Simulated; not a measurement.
Reaction (ligand exchange at a B–C bond): `BCB(C)C` + `O[SiH3]` → `CB(C)O[SiH3]` + `BC`

Calculated with an electronic-structure code (gas phase, PBE0-D4/def2-TZVP geometries, no zero-point term in ΔE). CCSD(T)/CBS adds triple-zeta CCSD(T) − MP2 to the extrapolated MP2 energy (def2 sets, frozen cores). This one scheme is used for every species. DFT in def2-TZVPP. B3LYP here is the variant with VWN-RPA as its local correlation; programs differ in this. One conformer a species, not always the lowest.

**Question.** Is it downhill or uphill in electronic energy at CCSD(T)/CBS, and by how much? (Best estimate.)

**Answer.** Computed: Downhill: ΔE = -118.1 kJ/mol.

**Question.** What do these levels give: PBE0-D4, r2SCAN, B3LYP, HF/def2-TZVPP, MP2/def2-TZVPP, HF/CBS(def2)? (Estimate.)

**Answer.** The program gave: PBE0-D4 -114.9, r2SCAN -118.4, B3LYP -125.1, HF/def2-TZVPP -137.7, MP2/def2-TZVPP -117.3, HF/CBS(def2) -137.9 kJ/mol.

Largest T1 diagnostic among the species: 0.011.

In def2-TZVPP, CCSD(T) changes the Hartree–Fock value by +17.6 kJ/mol (the triples alone add +2.0 kJ/mol) and MP2 changes it by +20.4 kJ/mol. From PBE to PBE0 (25 % exact exchange), in def2-TZVPP and without D4, ΔE moves by −3.2 kJ/mol.

Wall-clock times of runs on species here (6 to 15 atoms): PBE0-D4/def2-TZVPP single point (4 runs), 1 to 6 s each; CCSD(T)/def2-TZVPP single point (4 runs), 5.5 s to 15 min each. They ran on 2 to 4 threads of Arm Neoverse V1 (where recorded). Some hosts were shared, so the times are rough. The program was a development build.
